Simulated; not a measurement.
Results of a calculation; reference values are marked as such.
Hs III, 106 electrons, occupied as [Rn] 5f14 6d5 7s1. Code: a radial shooting solver on a logarithmic mesh with Libxc functionals. Model: Dirac Kohn-Sham, PBEsol, spin-unpolarised, spherical densities, finite nucleus; open shells fill j = l - 1/2 first; Fermi nuclear charge, rms radius 5.97 fm (estimated from 0.836 A^(1/3) + 0.57 fm).

Normalised radial functions P(r) = r R(r) (large component), r in bohr:

```
   r/bohr * 6p3/2, o 6d5/2 (the largest magnitude, 1.03, reaches the edge; | marks zero, & curves that meet)
 0.001419                             &
 0.001954                             &
 0.002691                             &
 0.003706                             o*
 0.005104                             o*
 0.007085                             o *
 0.009757                             o  *
  0.01344                             o   *
   0.0185                             |o   *
  0.02548                             |o   *
  0.03509                             | o *
  0.04833                             |*  o
  0.06655                         *   |    o
  0.09165                      *      |   o
   0.1262                          *  o
   0.1738                        o    |     *
   0.2394                       o     |         *
   0.3296                           * o
   0.4539               *             |        o
   0.6251                       *     |       o
   0.8609                         o   |               *
    1.195            o                |                          *
    1.646        o                    |                    *
    2.266            o                |        *
    3.121                    o        | *
    4.298                          o  *
    5.919                            o*
    8.152                             &
    11.23                             &
```

6p3/2: eigenvalue -59.276 eV, 4 radial nodes at r = 0.0509, 0.142, 0.316, 0.686 bohr, <r> = 1.36 bohr, 90 % of the charge inside 1.95 bohr. 6d5/2: eigenvalue -21.739 eV, 3 radial nodes at r = 0.127, 0.326, 0.783 bohr, <r> = 1.95 bohr, 90 % of the charge inside 2.93 bohr.

Cost: the calculation behind this needed 0.19 s (wall time) on one thread (processor not recorded).
